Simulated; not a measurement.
Reactions of CH7BN2Si (`NBC1N[SiH2]1`).

Calculated with an electronic-structure code (gas phase, PBE0-D4/def2-TZVP geometries, no zero-point term in ΔE). CBS: MP2 limit from def2 TZ/QZ plus the TZ coupled-cluster correction, frozen cores. This one scheme is used for every species, atoms too. Functionals use def2-TZVPP. No spin–orbit coupling; open shells (•) take unrestricted orbitals. Spin–orbit coupling would lower the free atoms: a little for B, C, Si. Each species was taken in one conformer, which may not be the lowest.

| reaction | ωB97X-V (eV) | B2PLYP (eV) | HF/CBS(def2) (eV) |
| --- | --- | --- | --- |
| `NBC1N[SiH2]1` + CH₃NH₂ → `CNBN` + `C1N[SiH2]1` | -0.84 | -0.85 | -0.92 |
| `NBC1N[SiH2]1` + `PS` → `NBPS` + `C1N[SiH2]1` | 0.12 | 0.14 | 0.18 |
| `NBC1N[SiH2]1` + `N=CO` → `NB/N=C/O` + `C1N[SiH2]1` | -0.54 | -0.58 | -0.67 |
| `NBC1N[SiH2]1` + `CNBF` → `CNBN` + `FBC1N[SiH2]1` | 0.29 | 0.30 | 0.29 |
| `NBC1N[SiH2]1` → B• + C• + 7 H• + 2 N• + Si• | 45.29 | 44.62 | 31.89 |
| `NBC1N[SiH2]1` → `CN1BN[SiH2]1` | -2.09 | -2.07 | -2.38 |
| `NBC1N[SiH2]1` + `OC[SiH2]F` → `NBOC[SiH2]F` + `C1N[SiH2]1` | -1.06 | -1.08 | -1.22 |
| `NBC1N[SiH2]1` + H–F → `FBC1N[SiH2]1` + NH₃ | -0.24 | -0.25 | -0.36 |
| `NBC1N[SiH2]1` + H₂S → `SC1N[SiH2]1` + `BN` | 0.51 | 0.52 | 0.53 |
| `NBC1N[SiH2]1` + `O[SiH2]F` → `NBO[SiH2]F` + `C1N[SiH2]1` | -1.07 | -1.09 | -1.29 |

Q: Give the CCSD(T)/CBS values in the same order. (Best estimate.)

A: the program gave: -0.79, 0.13, -0.50, 0.31, 44.89, -2.09, -1.03, -0.17, 0.54, -1.03 eV.

Largest T1 diagnostic: 0.015, for `NB/N=C/O`.

Wall-clock times of runs on species here (2 to 13 atoms): PBE0-D4/def2-TZVPP single point (20 runs), 0.15 to 4 s each on 2 to 4 threads, plus one NVIDIA H100 GPU for one of the runs; PBE0-D4/def2-TZVP vibrational analysis (15 runs), 1.2 s to 2.7 min each on 2 threads. They ran on various AMD EPYC and Arm Neoverse processors (where recorded). Some hosts and some GPUs were shared with other jobs. The program was a development build.
